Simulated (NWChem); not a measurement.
System: AlNH$_{5}$O$_{2}$Cl; SMILES of its parts N.[OH][Al]([OH])[Cl]

```xyz
10

Al    -0.0006     0.4198     0.2245
Cl    -0.0010    -1.7388     0.0721
O     -1.5093     1.1311     0.6794
H     -2.0236     0.7430     1.3968
O      1.5077     1.1304     0.6816
H      2.0208     0.7421     1.3997
N      0.0008     1.0101    -1.7040
H     -0.0036     2.0307    -1.7466
H     -0.8247     0.6708    -2.1985
H      0.8314     0.6781    -2.1950
```
Atoms are numbered in this order, from 1.

This is a stationary point of B3LYP/6-31G* (spherical d) (NWChem), point group Cs. 

### Question
Is it a minimum? If not, what does it relax to?

### Answer
No. It has an imaginary frequency of 115i cm⁻¹. Following that mode (on a finer grid) lowers the energy by 0.7 kcal/mol and ends, with real frequencies alone, at point group C1:
```xyz
10

Al    -0.0232     0.2896     0.2220
Cl    -0.2762    -1.8505     0.0081
O     -1.4225     1.1065     0.8286
H     -2.1023     0.5830     1.2700
O      1.5606     0.8700     0.6057
H      1.8964     0.7997     1.5069
N      0.0552     0.9109    -1.6992
H     -0.6647     1.6115    -1.8798
H     -0.0659     0.1415    -2.3582
H      0.9720     1.3342    -1.8523
```
